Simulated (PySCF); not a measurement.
From one molecule to another.

First species: C₃H₈OSSi.
Z-matrix (Å and degrees, GFN2-xTB geometry), rows numbered from 1:
```
C 
C   1  1.3226
Si  2  1.8729  1  123.62
S   3  2.1705  2  111.68  1   -67.27
O   3  1.6204  2  102.30  1   175.21
C   5  1.3989  3  128.72  2   170.16
H   1  1.0789  2  122.55  3   179.61
H   1  1.0776  2  121.65  3    -0.30
H   2  1.0824  1  119.09  3  -179.82
H   3  1.4568  2  116.77  1    49.32
H   4  1.3249  3   96.03  2   -46.35
H   6  1.0918  5  110.23  3    79.58
H   6  1.0901  5  107.93  3  -160.99
H   6  1.0925  5  110.88  3   -41.07
```

Second species: C₄H₈O₂SSi.
SMILES: `C=C1[Si@@H](O)CC[S@]1=O`

Levels: CAM-B3LYP/def2-SVPD for HOMO energy, LUMO energy, HOMO–LUMO gap and static isotropic polarisability; TDDFT CAM-B3LYP/def2-SVPD for lowest singlet excitation; TDA CAM-B3LYP/def2-SVPD for lowest triplet excitation (Tamm–Dancoff). Geometries: GFN2-xTB. Each structure is a single optimised conformer of the isolated species, non-relativistic unless stated; the electronic structure was computed with PySCF and density fitting.

The conformers computed, where there is a choice (atom-mapped SMILES and torsion angles):
- `[CH2:1]=[CH:2][Si@H:3]([SH:4])[O:5][CH3:6]`: C1–C2–Si3–S4 -67°, C2–Si3–O5–C6 170°, H–S4–Si3–C2 -46°

The conformers of `C=C1[Si@@H](O)CC[S@]1=O` aren't listed.

Values for the first species:

```
HOMO energy                              : -8.66 eV
LUMO energy                              : 0.39 eV
HOMO–LUMO gap                            : 9.05 eV
Lowest singlet excitation                : 6.12 eV
Lowest triplet excitation (Tamm–Dancoff) : 4.23 eV
Static isotropic polarisability          : 86.6 au
```

Problem. Estimate the same properties for the second species, and the change in each.

Solution. 
```json
{"property": "HOMO energy", "first": "-8.66 eV", "second": "-8.36 eV", "second less first": "+0.30 eV"}
{"property": "LUMO energy", "first": "0.39 eV", "second": "0.02 eV", "second less first": "-0.37 eV"}
{"property": "HOMO–LUMO gap", "first": "9.05 eV", "second": "8.38 eV", "second less first": "-0.67 eV"}
{"property": "lowest singlet excitation", "first": "6.12 eV", "second": "4.92 eV", "second less first": "-1.20 eV"}
{"property": "lowest triplet excitation (Tamm–Dancoff)", "first": "4.23 eV", "second": "4.27 eV", "second less first": "+0.04 eV"}
{"property": "static isotropic polarisability", "first": "86.6 au", "second": "95.2 au", "second less first": "+8.6 au"}
```

On the first: The polarisability is 12.83 Å³ as a volume (1 au = 0.148185 Å³), or 1.35 au for each of the 64 electrons. No computed singlet falls in the visible range (750 to 380 nm, 1.65 to 3.26 eV); S1 lies 2.86 eV above its blue end.

On the second: S1 lies 3.46 eV below the HOMO–LUMO gap; its leading configuration is HOMO→LUMO, weight 0.89. The vertical singlet–triplet gap S1 − T1 is 0.65 eV (TDDFT singlet less Tamm–Dancoff triplet; S1: HOMO→LUMO, weight 0.89; T1: HOMO→LUMO, weight 0.31, beside HOMO−2→LUMO, weight 0.30).

Time and hardware: of two timed runs behind this (TDDFT CAM-B3LYP/def2-SVPD; inputs of 14 to 16 atoms), the shorter needed 77 s of wall time and the longer 2.1 min, on one thread of Arm Neoverse V1 or Intel Xeon at 2.5 GHz. The hosts were shared with other jobs.
